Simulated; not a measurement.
A set of 12 reactions (ligand exchange), with CCSD(T)/CBS values in kJ/mol:

```
                                                                                      reaction      ΔE
`[CH3][InH][CH2][SiH3]` + `[CH3][Al]([F])[SH]` → `[CH3][Al]([F])[S][SiH3]` + `[CH3][InH][CH3]`   -46.8
                                                    `CN(C)[Si]Cl` + CH₃SH → `CS[Si]Cl` + `CNC`    21.7
                       `N[Si@H](Cl)[Si@@H](N)F` + `N[SiH3]` → `N[SiH](Cl)N[SiH3]` + `N[SiH2]F`   -94.0
                      `CC[SiH2][SiH3]` + `[CH3][AlH][OH]` → `[CH3][AlH][O][SiH2][SiH3]` + `CC`  -111.8
                                       `[SiH3]C1CC1` + `O[SiH2]F` → `F[SiH2]O[SiH3]` + `C1CC1`  -100.6
                                 `BN[SiH]1CN1` + `FC([SiH3])S` → `BSC(F)[SiH3]` + `N[SiH]1CN1`    42.0
                                  `N[Si@H](Cl)[Si@@H](N)F` + HBr → `N[SiH](Cl)Br` + `N[SiH2]F`  -109.0
                                                           `BSB` + `C=C=CN` → `BNC=C=C` + `BS`   -86.7
                                 `[CH3][SnH2][B](N)F` + `N=C=O` → `[CH3][SnH2][N]=C=O` + `NBF`   -70.1
                                         `CC[N](C)[InH2]` + `N=C=O` → `O=C=[N][InH2]` + `CCNC`   -56.8
                                           `BC(Cl)I` + `CN[SiH2]Cl` → `BN(C)[SiH2]Cl` + `ClCI`  -101.2
                                  `N[SiH](N)O` + `N[SiH](F)S` → `N[Si@H](F)S[Si@@H](N)O` + NH₃   -11.5
```

Isolated molecules relaxed with PBE0-D4/def2-TZVP; ΔE leaves out vibrations. CCSD(T)/CBS adds triple-zeta CCSD(T) − MP2 to the extrapolated MP2 energy (def2 sets, frozen cores). This one scheme is used for every species. DFT in def2-TZVPP. B3LYP here is the variant with VWN-RPA as its local correlation; programs differ in this. Elements past krypton have def2 core potentials. For Br, I, In, Sn outer-core shells are correlated without core-valence functions, which leaves a few kJ/mol of doubt a bond. Scalar relativity is left out up to krypton. Each species was taken in one conformer, which may not be the lowest. Close contacts that the SMILES don't draw, and that count in the energies: I···B 2.47 Å in `BC(Cl)I`.

Q: Give the mean, mean absolute and largest difference (level minus CCSD(T)/CBS, kJ/mol) for: r2SCAN-D4, PBE0-D4, B3LYP-D4, ωB97X-V, ωB97M-V, r2SCAN, PBE0, SCS-MP2/def2-TZVPP, CCSD/def2-TZVPP, CCSD(T)/def2-TZVPP, HF/def2-QZVPP, SCS-MP2/def2-QZVPP, MP2/CBS(def2), CCSD/CBS(def2). (Estimate.)

A: The calculation gave: 
| level | mean | mean absolute | largest |
| --- | --- | --- | --- |
| r2SCAN-D4 | 0.4 | 4.3 | 8.2 |
| PBE0-D4 | 2.6 | 7.5 | 16.5 |
| B3LYP-D4 | -0.7 | 4.4 | 9.7 |
| ωB97X-V | -0.2 | 3.1 | -9.6 |
| ωB97M-V | -0.5 | 2.3 | -6.6 |
| r2SCAN | 0.3 | 4.0 | 8.6 |
| PBE0 | 2.3 | 6.8 | 16.5 |
| SCS-MP2/def2-TZVPP | -3.0 | 5.4 | -10.1 |
| CCSD/def2-TZVPP | -1.1 | 4.5 | -10.0 |
| CCSD(T)/def2-TZVPP | 0.3 | 2.0 | 4.2 |
| HF/def2-QZVPP | -12.5 | 19.3 | -47.9 |
| SCS-MP2/def2-QZVPP | -3.3 | 5.2 | -10.2 |
| MP2/CBS(def2) | -1.9 | 3.7 | -11.7 |
| CCSD/CBS(def2) | -1.4 | 3.0 | -7.2 |

The largest T1 diagnostic in the set is 0.018, for `N=C=O` (customary mark 0.02).

CCSD(T)/CBS is a level of theory with its own doubt, and the functionals carry their triple-zeta basis error, so these figures describe this set and don't rank the functionals.

Wall times of runs on species here (2 to 15 atoms): PBE0-D4/def2-TZVPP single point (45 runs), 0.35 to 8.5 s each on 2 to 8 threads, plus one NVIDIA H100 GPU for 2 of the runs; r2SCAN-D4/def2-TZVPP single point (45 runs), 0.65 to 13 s each on 2 to 8 threads, plus one NVIDIA H100 GPU for 2 of the runs; B97M-V/def2-TZVPP single point (37 runs), 0.9 to 15 s each on 2 to 8 threads; CCSD(T)/def2-QZVPP single point (9 runs), 6.5 s to 4.8 min each on 2 to 4 threads, plus one NVIDIA H100 GPU for one of the runs; PBE0-D4/def2-TZVP relaxation (45 runs), 2.4 s to 2.1 min each on 2 to 8 threads, plus one NVIDIA H100 GPU for 3 of the runs; PBE0-D4/def2-TZVP vibrational analysis (37 runs), 3.5 s to 3.3 min each on 2 to 8 threads, plus one NVIDIA H100 GPU for one of the runs. They ran on various AMD EPYC, Arm Neoverse and Intel Xeon processors (where recorded). Some hosts and some GPUs were shared, so the times are rough. The program was a development build.
